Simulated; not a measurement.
Basis sets compared for methyldiphenylsulfonium chloride (C₁₃H₁₃ClS). The state is a singlet with charge 0. Geometry r2SCAN-D4/def2-SVP. The program on 4 threads of Arm Neoverse V2 on a shared host; times are rough, and most runs start from earlier orbitals.

Cartesian coordinates in Å:
```
C -1.5226 -0.6379 2.0220
S -0.4098 0.6854 1.4513
C 0.9484 -0.5049 0.9452
C 0.8185 -1.4535 -0.0758
C 1.8816 -2.3179 -0.3452
C 3.0655 -2.2319 0.3983
C 3.1893 -1.2786 1.4112
C 2.1273 -0.4080 1.6865
C -0.9234 1.1026 -0.2280
C 0.0695 1.5725 -1.0912
C -0.2839 1.9356 -2.3946
C -1.6074 1.8099 -2.8231
C -2.5875 1.3397 -1.9418
C -2.2567 0.9984 -0.6286
H -1.7904 -1.2807 1.1727
H -2.3802 -0.1142 2.4640
H -0.9462 -1.2069 2.7649
H -0.0997 -1.5087 -0.6691
H 1.7878 -3.0614 -1.1423
H 3.8959 -2.9095 0.1807
H 4.1155 -1.2062 1.9886
H 2.2161 0.3460 2.4759
H 1.1083 1.6504 -0.7586
H 0.4843 2.3161 -3.0734
H -1.8803 2.0896 -3.8445
H -3.6282 1.2595 -2.2683
H -3.0250 0.7219 0.0956
Cl -2.3668 2.2926 2.2278
```

Binding counts from free atoms (C triplet, S triplet, H doublet, Cl doublet) in the same basis, without a counterpoise term.

| level | functions | energy (Eh) | HOMO (eV) | LUMO (eV) | binding per atom (eV) | wall time |
| --- | --- | --- | --- | --- | --- | --- |
| PBE-D4/def2-SVP | 283 | -1359.9456 | -4.33 | -2.06 | 4.96 | 5.5 s |
| PBE0-D4/def2-SVP | 283 | -1360.0656 | -5.55 | -1.25 | 4.86 | 12 s |

(1) Estimate the rows for PBE-D4/def2-TZVP (with forces), PBE0-D4/def2-TZVP (with forces).

Results:

(1) 
| level | functions | energy (Eh) | HOMO (eV) | LUMO (eV) | binding per atom (eV) | wall time |
| --- | --- | --- | --- | --- | --- | --- |
| PBE-D4/def2-TZVP (with forces) | 555 | -1360.7861 | -4.85 | -2.24 | 4.90 | 16 s |
| PBE0-D4/def2-TZVP (with forces) | 555 | -1360.8961 | -6.04 | -1.40 | 4.80 | 43 s |
